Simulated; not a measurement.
Born–Oppenheimer molecular dynamics of C2H7BSSi (12 atoms, charge 0, multiplicity 1). It starts from a relaxed structure.

These are results of RKS PBE0-D4/STO-3G, not measurements.

- ensemble: NVT, Langevin thermostat
- time step: 0.5 fs
- steps asked: 250
- set temperature: 300 K
- friction: 0.001 /fs
- seed: 910870

First frame:

```xyz
12
Properties=species:S:1:pos:R:3
B -0.501 1.973 0.025
Si 0.104 0.159 -0.148
C 1.149 -0.631 1.187
C -0.959 -1.011 -1.131
S 0.481 -0.506 -2.119
H -0.153 2.664 0.906
H -1.227 2.428 -0.774
H 0.622 -0.632 2.146
H 2.091 -0.091 1.328
H 1.390 -1.667 0.934
H -0.984 -2.062 -0.823
H -1.937 -0.680 -1.496
```

Task: What does the run give?

Result: All steps were run.

```yaml
steps_done: 250
time_covered: 125 fs
mean_temperature_over_the_second_half: 137 K
spread_of_the_potential_energy_over_the_second_half: 3.9 meV per atom
mean_potential_energy_of_the_second_half_above_the_start: 16.6 meV per atom
```

The mean temperature of the second half is 54 % below the set value. A run of 0.12 ps of so small a system gives no equilibrium averages. Limits of this set-up: minimal basis.

Task: What happens to the structure?

Result: The same pairs are bonded in the first frame and the last. Pairs count as bonded within 1.25 times the sum of covalent radii (0.12 Å more for H–H). This is one draw of velocities; another would differ in detail.

Task: How do temperature and energy run in time?

Result: 
| time (fs) | T (K) | potential energy less start (eV) |
| --- | --- | --- |
| 0.0 | 275 | 0.000 |
| 4.0 | 159 | 0.180 |
| 8.0 | 65 | 0.331 |
| 12.0 | 81 | 0.304 |
| 16.0 | 190 | 0.127 |
| 20.0 | 213 | 0.088 |
| 24.0 | 143 | 0.198 |
| 28.0 | 99 | 0.274 |
| 32.0 | 85 | 0.285 |
| 36.0 | 121 | 0.220 |
| 40.0 | 144 | 0.174 |
| 44.0 | 147 | 0.172 |
| 48.0 | 128 | 0.205 |
| 52.0 | 114 | 0.228 |
| 56.0 | 122 | 0.208 |
| 60.0 | 138 | 0.192 |
| 64.0 | 156 | 0.159 |
| 68.0 | 157 | 0.152 |
| 72.0 | 123 | 0.204 |
| 76.0 | 105 | 0.229 |
| 80.0 | 145 | 0.177 |
| 84.0 | 197 | 0.103 |
| 88.0 | 161 | 0.152 |
| 92.0 | 81 | 0.280 |
| 96.0 | 78 | 0.277 |
| 100.0 | 142 | 0.175 |
| 104.0 | 180 | 0.133 |
| 108.0 | 145 | 0.191 |
| 112.0 | 108 | 0.268 |
| 116.0 | 105 | 0.273 |
| 120.0 | 129 | 0.250 |
| 124.0 | 166 | 0.191 |

The run took 3.1 min on 1 thread of AMD EPYC 9R45 96-Core Processor (Zen 5), with other jobs on the host, peak memory 0.11 GiB.
